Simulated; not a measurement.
Ideal-gas functions of CH₅NOSi, SMILES `O[SiH]1CN1` at 298.15 K and 1 bar, from a frequency run at PBE0-D4/def2-TZVP.

Molar mass 75.14 g/mol, point group C1 (symmetry number 1), electronic degeneracy 1, moments of inertia 34.135, 112.536, 116.738 u Å². Harmonic wavenumbers (cm⁻¹, unscaled): 229, 263, 358, 440, 610, 709, 747, 773, 819, 880, 939, 1004, 1062, 1115, 1215, 1469, 2285, 3078, 3148, 3637, 3909.

Use S(trans) = R[1.5 ln M + 2.5 ln T − 1.1517]; rotational temperatures θ = 24.2544 K / I; S(rot) = R[ln(√π/σ · √(T³/θAθBθC)) + 1.5]; for each mode x = 1.438777 ν̃/T, S = R[x/(eˣ − 1) − ln(1 − e⁻ˣ)] and H = RT x/(eˣ − 1); 1 cm⁻¹ = 0.0119627 kJ/mol; R = 8.31446 J/(mol·K).

By hand: the entropy, in J/(mol·K).

Translation 162.7. Rotation: θ = 0.7105, 0.2155, 0.2078 K, giving 102.6. Vibration, mode by mode: 7.89, 6.87, 4.73, 3.46, 1.81, 1.24, 1.07, 0.96, 0.80, 0.63, 0.50, 0.39, 0.30, 0.25, 0.16, 0.06, 0.00, 0.00, 0.00, 0.00, 0.00, in all 31.1. Electronic 0.0. Sum 296.4 J/(mol·K).

By hand: H − E and G − E in kJ/mol, counted from the electronic energy.

Zero-point energy ½ × 28689 × 0.0119627 = 171.6; thermal vibration 6.2; translation, rotation and pV give 4 RT = 9.9. H − E = 187.7 kJ/mol, and G − E = 187.7 − 298.15 × 296.4/1000 = 99.3 kJ/mol.

Vibration gives 10 % of the entropy. The sum counts one conformer and one mirror image; others add a mixing term.

Wall times of runs on this molecule (9 atoms): PBE0-D4/def2-TZVP relaxation, 24 s; PBE0-D4/def2-TZVP vibrational analysis, 97 s. They ran on 2 threads of Arm Neoverse V2. The hosts were shared, and the program was a development build.
